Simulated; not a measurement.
Reaction (substitution at a C–O bond): `BOCCO` + NH₃ → `NCCO` + `BO`

Gas-phase electronic energies from the program, PBE0-D4/def2-TZVP geometries. CBS: MP2 limit from def2 TZ/QZ plus the TZ coupled-cluster correction, frozen cores. This one scheme is used for every species. Functionals use def2-TZVPP. Each species was taken in one conformer, which may not be the lowest.

`BOCCO`:

Cartesian coordinates in Å:
```
B 1.374 0.115 -1.694
O 0.788 -0.704 -0.809
C 0.360 -0.258 0.464
C -1.155 -0.226 0.512
O -1.625 0.106 1.797
H 1.579 1.266 -1.406
H 1.671 -0.353 -2.753
H 0.735 -0.958 1.215
H 0.773 0.737 0.675
H -1.546 -1.218 0.280
H -1.533 0.465 -0.254
H -1.421 1.028 1.973
```

NH₃:

```xyz
4

N     0.056    0.219    0.168
H    -0.610    0.461   -0.555
H     0.889   -0.120   -0.296
H    -0.335   -0.561    0.683
```

`NCCO`:

Cartesian coordinates in Å:
```
N 0.616 -1.262 -0.577
C -0.005 0.032 -0.797
C 0.007 0.829 0.482
O -0.816 0.153 1.418
H 0.114 -1.744 0.160
H 0.555 -1.837 -1.407
H 0.571 0.582 -1.549
H -1.045 -0.023 -1.156
H 1.038 0.901 0.848
H -0.371 1.843 0.289
H -0.664 0.526 2.289
```

`BO`:

Cartesian coordinates in Å:
```
B -0.173 0.383 0.027
O 0.826 -0.522 0.017
H 0.138 1.528 0.182
H -1.315 0.037 -0.115
H 0.524 -1.425 -0.110
```

Task: Is it downhill or uphill in electronic energy at CCSD(T)/CBS, and by how much? (Best estimate.)

Result: Computed: Downhill: ΔE = -10.4 kJ/mol.

Task: What do these levels give: PBE-D4, r2SCAN-D4, ωB97X-V, ωB97M-V, B2PLYP, PBE0, HF/def2-TZVPP, SCS-MP2/def2-TZVPP, CCSD(T)/def2-TZVPP, HF/CBS(def2), MP2/CBS(def2), CCSD/CBS(def2)? (Estimate.)

Result: Computed: PBE-D4 -9.6, r2SCAN-D4 -8.9, ωB97X-V -10.4, ωB97M-V -11.1, B2PLYP -9.7, PBE0 -12.5, HF/def2-TZVPP -9.2, SCS-MP2/def2-TZVPP -11.9, CCSD(T)/def2-TZVPP -10.3, HF/CBS(def2) -8.7, MP2/CBS(def2) -13.8, CCSD/CBS(def2) -11.2 kJ/mol.

Largest T1 diagnostic among the species: 0.014.

Wall times of runs on species here (4 to 12 atoms): PBE-D4/def2-TZVPP single point (4 runs), 0.75 to 7.5 s each; r2SCAN-D4/def2-TZVPP single point (4 runs), 1.4 to 9.1 s each; wB97X-V/def2-TZVPP single point (4 runs), 1.9 to 18 s each; PBE0-D4/def2-TZVP relaxation (4 runs), 2.4 to 79 s each. They ran on 2 to 4 threads of AMD EPYC 7R13 or Arm Neoverse V1 (where recorded). Some hosts were shared, so the times are rough. The program was a development build.
